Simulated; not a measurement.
Reactions of CH₇AlGeS (`C[S][AlH][GeH3]`).

Gas-phase electronic energies from the program, PBE0-D4/def2-TZVP geometries. CCSD(T)/CBS is the MP2 limit (def2-TZVPP, def2-QZVPP) plus CCSD(T) − MP2 in def2-TZVPP, frozen cores. This one scheme is used for every species, atoms too. Double bonds are as drawn, so ΔE can hold a change between cis and trans. DFT in def2-TZVPP. No spin–orbit coupling; open shells (•) take unrestricted orbitals. Spin–orbit coupling would lower the free atoms: a little for Al, C, S; clearly for Ge. Elements past krypton have def2 core potentials. For Ge, In outer-core shells are correlated without core-valence functions, so the limit isn't a true one: a few kJ/mol of doubt a bond, and 10 to 20 or more in all where bonds break to atoms. Scalar relativity is left out up to krypton. One conformer a species, not always the lowest.

| reaction | HF/CBS(def2) (kJ/mol) | PBE-D4 (kJ/mol) | B2PLYP (kJ/mol) |
| --- | --- | --- | --- |
| `C[S][AlH][GeH3]` + CH₃OH → `C[O][AlH][GeH3]` + CH₃SH | -36 | -14 | -29 |
| `C[S][AlH][GeH3]` + CH₄ → `[CH3][AlH][GeH3]` + CH₃SH | 119 | 127 | 123 |
| `C[S][AlH][GeH3]` + `C=C(N)Cl` → `N/C(Cl)=[CH]/[GeH3]` + `C[S][AlH2]` | 34 | 47 | 37 |
| `C[S][AlH][GeH3]` + `[OH][InH2]` → `C[S][AlH][O][InH2]` + GeH₄ | -147 | -98 | -127 |
| `C[S][AlH][GeH3]` → `C[S][AlH2]` + `[GeH2]` | 162 | 209 | 191 |
| `C[S][AlH][GeH3]` + `C[SiH2]N` → `C[SiH2][NH][GeH3]` + `C[S][AlH2]` | 5 | 38 | 21 |
| `C[S][AlH][GeH3]` + BH₃ → `[BH2][AlH][S]C` + GeH₄ | 50 | 55 | 57 |
| `C[S][AlH][GeH3]` + NH₃ → `[NH2][GeH3]` + `C[S][AlH2]` | 16 | 50 | 33 |
| `C[S][AlH][GeH3]` + `N=CBO` → `OB/C=[N]/[GeH3]` + `C[S][AlH2]` | 27 | 58 | 42 |
| `C[S][AlH][GeH3]` → Al• + C• + Ge• + 7 H• + S• | 2468 | 3321 | 3265 |

**Question.** Give the CCSD(T)/CBS values in the same order. (Estimate.)

**Answer.** The program gave: -21, 126, 37, -122, 204, 23, 59, 40, 49, 3331 kJ/mol.

Largest T1 diagnostic: 0.018, for Al•.

Wall times of runs on species here (3 to 13 atoms): PBE0-D4/def2-TZVPP single point (21 runs), 0.25 to 5.5 s each on 2 to 4 threads; CCSD(T)/def2-QZVPP single point (8 runs), 4.6 to 87 s each on 2 to 4 threads, plus one NVIDIA H100 GPU for one of the runs; MP2/def2-QZVPP single point (13 runs), 9 to 35 s each on 2 to 4 threads; CCSD(T)/def2-TZVPP single point (21 runs), 0.55 s to 6 min each on 2 to 4 threads, plus one NVIDIA H100 GPU for one of the runs. They ran on various AMD EPYC, Arm Neoverse and Intel Xeon processors (where recorded). Some hosts and some GPUs were shared, so the times are rough. The program was a development build.
